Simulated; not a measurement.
Two members of one family (Series AlCl2X), computed with an electronic-structure code in the gas phase. The two geometries come from different levels. Binding counts from free atoms in the multiplicity of their measured ground term, without zero-point energy. A dash marks a value that wasn't run or was left out as unsound. The structures are stationary points that may keep the symmetry of their start. Remarks come from the PBE and PBE0 runs and from stability tests at other levels; not every state was tested. HOMO above LUMO (over both spins in singlets and doublets, within one spin in higher multiplets; at PBE or PBE0), or a gap under 0.15 eV within one spin, warns that the state may not be the lowest or that an electron is smeared out.

First: AlCl2(NCO) (singlet, charge 0, PBE-D4/def2-SVP geometry).

Cartesian coordinates in Å:
```
Al 0.091 -1.117 0.186
Cl -0.471 -1.912 2.038
Cl 0.819 -2.370 -1.320
N -0.050 0.617 -0.104
C -0.147 1.811 -0.304
O -0.241 2.970 -0.497
```

| level | HOMO (eV) | LUMO (eV) | gap (eV) | vertical IE (eV) | vertical triplet (eV) | binding per atom (eV) |
| --- | --- | --- | --- | --- | --- | --- |
| PBE-D4/def2-SVP | -7.45 | -2.03 | 5.42 | – | – | 4.86 |
| PBE-D4/def2-TZVP | -7.62 | -2.19 | 5.43 | 10.45 | 5.42 | 4.80 |
| r2SCAN-D4/def2-TZVP | -7.96 | -1.87 | 6.09 | – | 5.67 | 4.65 |
| PBE0-D4/def2-SVP | -8.93 | -1.29 | 7.64 | – | – | 4.66 |
| PBE0-D4/def2-TZVP | -9.04 | -1.41 | 7.64 | 11.02 | 5.93 | 4.61 |

Second: AlCl2(NH2) (singlet, charge 0, PBE0-D4/def2-SVP geometry).

```tsv
atom	x (Å)	y (Å)	z (Å)
Al1	-0.615	0.363	-0.073
Cl2	-1.347	1.511	1.515
Cl3	-1.685	0.276	-1.868
N4	0.887	-0.523	0.103
H5	1.305	-1.100	-0.618
H6	1.456	-0.527	0.941
```

What does the change do? Estimate second minus first.


| level | Δ HOMO (eV) | Δ LUMO (eV) | Δ gap (eV) | Δ vertical IE (eV) | Δ vertical triplet (eV) | Δ binding per atom (eV) |
| --- | --- | --- | --- | --- | --- | --- |
| PBE-D4/def2-SVP | 1.12 | 0.83 | -0.30 | – | – | -1.33 |
| PBE-D4/def2-TZVP | 1.04 | 0.70 | -0.33 | -0.43 | -0.10 | -1.26 |
| r2SCAN-D4/def2-TZVP | 1.06 | 0.86 | -0.21 | – | -0.14 | -1.13 |
| PBE0-D4/def2-SVP | 1.11 | 0.90 | -0.21 | – | – | -1.19 |
| PBE0-D4/def2-TZVP | 1.03 | 0.76 | -0.27 | -0.71 | -0.35 | -1.12 |

Remarks: gap within one spin near zero at PBE or PBE0 (+1 doublet), gap within one spin near zero at PBE or PBE0 (triplet).

Wall times with 6 atoms in the input: PBE-D4/def2-SVP single point (2 runs), 0.5 to 1.5 s each; PBE0-D4/def2-SVP single point (2 runs), 0.7 to 2 s each; PBE-D4/def2-TZVP single point (6 runs), 0.95 to 14 s each; PBE0-D4/def2-TZVP single point (6 runs), 1.3 to 50 s each; PBE0-D4/def2-SVP relaxation, 4.5 s; r2SCAN-D4/def2-TZVP single point (5 runs), 2.2 to 33 s each; PBE-D4/def2-SVP relaxation, 7 s. They ran on 4 threads of Arm Neoverse V2 or Intel Xeon at 2.5 GHz. Launch command of the longest: `dft run in.yaml --threads 4 --pin off --events-out ev --progress --plain --max-ram 4787MiB`. This isn't a like-for-like benchmark. The hosts were shared, so the times are rough. The program was a development build.
